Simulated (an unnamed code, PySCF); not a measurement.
Species: C3H2O, charge 0, multiplicity 1. 
Geometry from a B3LYP-D3(BJ)/def2-TZVP (unnamed code) optimisation:
```
C
C 1 1.2916
O 2 1.1666 1 170.49
C 1 1.3200 2 149.68 3 180.00
H 4 1.0867 1 121.51 2 180.00
H 4 1.0886 5 115.78 1 -180.00
```

Dipole moments at this geometry, in debye (magnitudes).

```csv
level,program,dipole (D)
PBE/def2-TZVPD,PySCF,2.36
BP86/def2-TZVPD,PySCF,2.37
r2SCANh/def2-TZVPD,unnamed code,2.54
M06-2X/def2-TZVPD,PySCF,2.61
wB97X-V/def2-TZVPD,unnamed code,2.54
CCSD(T)/aug-cc-pVDZ,unnamed code,___
```

**Question.** Complete the blanks.

**Answer.** 
- CCSD(T)/aug-cc-pVDZ, dipole (D): 2.34
